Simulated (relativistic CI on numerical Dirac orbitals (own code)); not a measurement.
**Energy levels of Pa2+**

Computed by Dirac-Coulomb-Breit CI, KLI orbitals optimised for each configuration, model QED, valence Slater integrals scaled by 0.85, P86 correlation estimate, and configurations built on the next ion tied to the tabulated ionisation energy (semi-empirical) (own radial code, finite nucleus).

Configuration list (outside the closed core [Rn]): 5f2.6d, 5f2.7s, 5f2.7p, 5f2.7d, 5f2.8s, 5f2.6f, 5f2.7f, 5f.6d2, 5f3, 6d3, 5f.7s2, 6d2.7s, 5f.6d.7p, 6d.7s2, 5f.7s.7p, 5f.6d.5g, 5f.6d.7d, 6d2.7p, 5f2.8p, 5f.6d.8s, 5f.6d.8p, 6d.7s.7p, 5f.6f.7p, 6d.6f.7p. Levels of other configurations are missing.

| No. | Configuration | Term | J | E (cm⁻¹) | % | Next component (%) | Landé g | jj configuration (%) |
| --- | --- | --- | --- | --- | --- | --- | --- | --- |
| 1 | 5f2.6d | 4K | 11/2 | 0.0 | 70 | 24 2I | 0.823 | 5f5/2^2 6d3/2 (98) |
| 2 | 5f2.6d | 2H | 9/2 | 2570.2 | 50 | 40 4I | 0.846 | 5f5/2^2 6d3/2 (62) |
| 3 | 5f2.6d | 4G | 5/2 | 2657.4 | 70 | 25 2F | 0.668 | 5f5/2^2 6d3/2 (74) |
| 4 | 5f2.6d | 4H | 7/2 | 3388.7 | 61 | 26 5f2.7s 4H | 0.699 | 5f5/2^2 6d3/2 (53) |
| 5 | 5f2.6d | 4K | 13/2 | 3915.3 | 90 | 9 2I | 0.975 | 5f5/2 5f7/2 6d3/2 (60) |
| 6 | 5f.6d2‡ | 4I° | 9/2 | 3950.3 | 37 | 30 5f3 4I° | 0.796 | 5f5/2 6d3/2^2 (50) |
| 7 | 5f2.6d | 4I | 9/2 | 4036.8 | 44 | 43 2H | 0.847 | 5f5/2^2 6d5/2 (53) |
| 8 | 5f2.6d | 2H | 11/2 | 4158.3 | 43 | 22 4K | 0.994 | 5f5/2 5f7/2 6d3/2 (62) |
| 9 | 5f2.6d | 4G | 7/2 | 5169.2 | 78 | 10 2F | 0.973 | 5f5/2 5f7/2 6d3/2 (46) |
| 10 | 5f2.7s | 4H | 9/2 | 5520.2 | 36 | 28 5f2.6d 4H | 0.978 | 5f5/2^2 7s (50) |
| 11 | 5f2.6d | 4I | 11/2 | 6313.5 | 91 | 7 2H | 0.974 | 5f5/2 5f7/2 6d3/2 (58) |
| 12 | 5f2.7s | 4H | 7/2 | 6424.8 | 54 | 26 5f2.6d 4H | 0.714 | 5f5/2^2 7s (59) |
| 13 | 5f.6d2‡ | 4F° | 3/2 | 7100.6 | 35 | 31 5f3 4F° | 0.564 | 5f5/2^3 (36) |
| 14 | 5f.6d2‡ | 4H° | 7/2 | 7122.1 | 61 | 31 2G° | 0.765 | 5f5/2 6d3/2^2 (75) |
| 15 | 5f2.6d | 2F | 5/2 | 7513.1 | 23 | 21 2D | 0.972 | 5f5/2^2 6d5/2 (35) |
| 16 | 5f.6d2‡ | 4I° | 11/2 | 7644.6 | 48 | 41 5f3 4I° | 0.976 | 5f5/2^2 5f7/2 (44) |
| 17 | 5f2.6d | 4H | 9/2 | 7649.1 | 49 | 29 5f2.7s 2H | 0.962 | 5f5/2 5f7/2 6d3/2 (43) |
| 18 | 5f2.6d | 4K | 15/2 | 7748.2 | 100 |  | 1.090 | 5f5/2 5f7/2 6d5/2 (69) |
| 19 | 5f2.7s | 4F | 3/2 | 7806.9 | 58 | 23 5f2.6d 4F | 0.465 | 5f5/2^2 7s (55) |
| 20 | 5f.6d2‡ | 2G° | 9/2 | 8266.2 | 26 | 14 4I° | 0.993 | 5f5/2 6d3/2 6d5/2 (59) |
| 21 | 5f2.6d | 4G | 9/2 | 8279.5 | 79 | 11 2H | 1.116 | 5f5/2 5f7/2 6d5/2 (66) |
| 22 | 5f2.6d | 4G | 11/2 | 8612.9 | 29 | 25 2I | 1.096 | 5f5/2 5f7/2 6d5/2 (52) |
| 23 | 5f2.7s | 4H | 11/2 | 8773.9 | 35 | 33 5f2.6d 4H | 1.080 | 5f5/2 5f7/2 6d5/2 (43) |
| 24 | 5f.6d2‡ | 4F° | 5/2 | 8824.6 | 23 | 21 5f3 4F° | 0.873 | 5f5/2 6d3/2^2 (33) |
| 25 | 5f2.6d | 2I | 13/2 | 9042.9 | 59 | 24 4H | 1.110 | 5f5/2 5f7/2 6d5/2 (80) |
| 26 | 5f2.6d | 4P | 1/2 | 9061.1 | 56 | 23 2P | 1.987 | 5f5/2^2 6d3/2 (56) |
| 27 | 5f2.6d | 4I | 13/2 | 9390.3 | 89 | 5 2K | 1.100 | 5f5/2 5f7/2 6d5/2 (39) |
| 28 | 5f2.7s | 4F | 5/2 | 9638.2 | 45 | 12 5f2.6d 2D | 1.033 | 5f5/2^2 7s (31) |
| 29 | 5f.6d2‡ | 2G° | 7/2 | 9863.5 | 27 | 22 5f3 2G° | 0.972 | 5f5/2^2 5f7/2 (38) |
| 30 | 5f.6d2‡ | 4G° | 5/2 | 9948.4 | 24 | 22 4F° | 0.821 | 5f5/2 6d3/2 6d5/2 (36) |
| 31 | 5f2.6d | 4P | 3/2 | 10268.7 | 60 | 24 2D | 1.438 | 5f5/2 5f7/2 6d3/2 (45) |
| 32 | 5f2.7s | 4H | 9/2 | 10338.1 | 43 | 21 2H | 0.960 | 5f5/2 5f7/2 7s (63) |
| 33 | 5f2.6d | 2F | 7/2 | 10626.5 | 47 | 17 2G | 1.019 | 5f5/2 5f7/2 6d5/2 (33) |
| 34 | 5f2.7s | 4F | 7/2 | 10918.3 | 38 | 21 5f2.6d 4F | 1.161 | 5f5/2 5f7/2 7s (43) |
| 35 | 5f.6d2‡ | 4H° | 9/2 | 10922.9 | 79 | 7 2G° | 0.978 | 5f5/2 6d3/2 6d5/2 (54) |
| 36 | 5f2.6d | 2H | 9/2 | 10929.8 | 26 | 23 2G | 1.048 | 5f5/2 5f7/2 6d3/2 (36) |
| 37 | 5f.6d2‡ | 4I° | 13/2 | 10977.8 | 47 | 47 5f3 4I° | 1.103 | 5f5/2 5f7/2^2 (34) |
| 38 | 5f3 | 4S° | 3/2 | 11259.7 | 26 | 17 5f.6d2 4S° | 1.440 | 5f5/2^2 5f7/2 (44) |
| 39 | 5f2.6d | 4H | 11/2 | 11411.4 | 31 | 19 2H | 1.132 | 5f5/2 5f7/2 6d5/2 (30) |
| 40 | 5f.6d2‡ | 4D° | 1/2 | 11421.3 | 51 | 33 2P° | 0.364 | 5f5/2 6d3/2^2 (70) |
| 41 | 5f2.6d | 4K | 17/2 | 11464.6 | 99 | 1 2L | 1.175 | 5f7/2^2 6d5/2 (78) |
| 42 | 5f2.6d | 4P | 5/2 | 11487.8 | 42 | 21 2F | 1.215 | 5f5/2 5f7/2 6d5/2 (37) |
| 43 | 5f.6d2‡ | 4G° | 7/2 | 11559.8 | 30 | 25 5f3 4G° | 1.074 | 5f5/2 6d3/2 6d5/2 (35) |
| 44 | 5f2.6d | 4H | 7/2 | 11600.4 | 51 | 22 2G | 0.843 | 5f5/2^2 6d3/2 (61) |
| 45 | 5f2.6d | 2P | 1/2 | 11673.2 | 42 | 27 4D | 1.070 | 5f5/2^2 6d5/2 (39) |
| 46 | 5f2.6d | 4G | 11/2 | 11804.1 | 38 | 20 2H | 1.160 | 5f7/2^2 6d5/2 (44) |
| 47 | 5f2.6d | 4F | 3/2 | 11958.0 | 50 | 27 5f2.7s 4F | 0.479 | 5f5/2^2 6d3/2 (32) |
| 48 | 5f2.7s | 4F | 9/2 | 12276.6 | 35 | 28 2G | 1.153 | 5f5/2 5f7/2 7s (79) |
| 49 | 5f2.7s | 4H | 13/2 | 12333.9 | 40 | 32 5f2.6d 4H | 1.187 | 5f7/2^2 6d5/2 (43) |
| 50 | 5f2.6d | 4I | 15/2 | 12344.5 | 89 | 10 2K | 1.185 | 5f7/2^2 6d5/2 (39) |
| 51 | 5f2.7s | 2F | 5/2 | 12362.9 | 32 | 26 5f2.6d 4F | 0.968 | 5f5/2^2 7s (24) |
| 52 | 5f.6d2‡ | 2F° | 7/2 | 12421.4 | 29 | 22 2G° | 1.011 | 5f5/2 6d3/2 6d5/2 (47) |
| 53 | 5f.6d2‡ | 4F° | 9/2 | 12454.7 | 21 | 19 5f3 4F° | 1.106 | 5f5/2 5f7/2^2 (36) |
| 54 | 5f2.6d | 2G | 7/2 | 12561.5 | 26 | 23 5f2.7s 2G | 0.969 | 5f5/2 5f7/2 7s (52) |
| 55 | 5f2.6d | 4G | 5/2 | 12591.1 | 64 | 12 5f2.7s 2F | 0.706 | 5f5/2^2 6d3/2 (45) |
| 56 | 5f2.6d | 2D | 3/2 | 12693.9 | 57 | 18 4P | 1.011 | 5f5/2 5f7/2 6d5/2 (34) |
| 57 | 5f.6d2‡ | 4H° | 11/2 | 12899.5 | 31 | 27 2H° | 1.102 | 5f5/2 6d5/2^2 (24) |
| 58 | 5f2.6d | 2G | 7/2 | 12971.7 | 30 | 21 2F | 1.013 | 5f5/2 5f7/2 7s (30) |
| 59 | 5f.6d2‡ | 4D° | 5/2 | 13078.2 | 33 | 17 2D° | 1.154 | 5f5/2 6d3/2 6d5/2 (59) |
| 60 | 5f.6d2‡ | 4D° | 3/2 | 13159.4 | 48 | 14 5f3 4D° | 1.241 | 5f5/2 6d3/2 6d5/2 (60) |
| 61 | 5f2.6d | 2F | 5/2 | 13547.8 | 42 | 15 5f2.7s 4F | 0.920 | 5f5/2^2 6d5/2 (51) |
| 62 | 5f2.6d | 2G | 7/2 | 13686.2 | 29 | 21 4H | 0.941 | 5f5/2 5f7/2 6d3/2 (59) |
| 63 | 5f.6d2‡ | 4H° | 11/2 | 13869.3 | 50 | 15 5f3 2H° | 1.100 | 5f7/2 6d3/2 6d5/2 (42) |
| 64 | 5f.6d2‡ | 2G° | 7/2 | 13927.3 | 20 | 19 5f3 2G° | 1.047 | 5f5/2 5f7/2^2 (38) |
| 65 | 5f2.7s | 2H | 11/2 | 14124.6 | 34 | 27 5f2.6d 2H | 1.111 | 5f7/2^2 7s (38) |
| 66 | 5f3 | 4I° | 15/2 | 14281.5 | 52 | 40 5f.6d2 4I° | 1.192 | 5f5/2 5f7/2^2 (28) |
| 67 | 5f2.6d | 4F | 5/2 | 14295.2 | 53 | 18 2F | 0.989 | 5f5/2 5f7/2 6d3/2 (41) |
| 68 | 5f.6d2‡ | 4G° | 9/2 | 14329.8 | 37 | 31 5f3 4G° | 1.118 | 5f5/2 5f7/2^2 (26) |
| 69 | 5f.6d2‡ | 4D° | 1/2 | 14655.1 | 35 | 21 5f3 4D° | 0.395 | 5f5/2 6d3/2 6d5/2 (43) |
| 70 | 5f.6d2‡ | 4D° | 3/2 | 14673.2 | 37 | 14 2D° | 1.185 | 5f5/2 6d5/2^2 (26) |

Energies count from the lowest computed level; ° marks odd parity. Filled j subshells are mostly left out of the jj labels. ‡ marks configurations that were not tied to measured data.

The mean weight of the leading LS term, summed over parents, in these 70 levels is 47 %, and that of the leading jj configuration (from the same eigenvectors) 48 %.

Configurations that consist of the next ion and one excited electron were tied to the tabulated ionisation energy; Rydberg ones are usually within 1,000 to 3,000 cm⁻¹ and the lowest ones within about 6,000 (9,000 in d shells), while levels on excited terms of the next ion carry the error of that term, and the other configurations can be misplaced by 10,000 cm⁻¹ or more. Rates follow the energies as ν³ (E1, M1) or ν⁵ (E2), so rates, branching and lifetimes can be off by large factors. The fine structure of a lone outer electron comes out too small, for d and f at times inverted, and misplaced configurations move strength between like terms.

LS names give the leading component of a level, which can be under half, so a name can repeat, a term be missing and a line seem to break the LS rules.

Run time: the calculation behind this took 7.7 s (wall time) on one thread (processor not recorded).
